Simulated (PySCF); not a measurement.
A structure optimised at r2SCAN-D4/def2-SVP, used in a PySCF frequency run:

```
B
F 1 1.3176
C 1 1.5452 2 133.40
N 3 1.3050 1 88.69 2 130.87
H 3 1.0968 4 122.64 1 168.82
C 4 1.5008 3 98.93 5 -171.71
F 6 1.3622 4 113.22 3 -136.67
H 6 1.1013 7 109.31 4 121.31
```
Charge 0, spin multiplicity 1.

Write its SMILES and formula.

FB1C=N[C@H]1F, C2H2BF2N

What are its rotational constants (standard atomic weights)?

5.2151, 3.8713, 2.3857 GHz
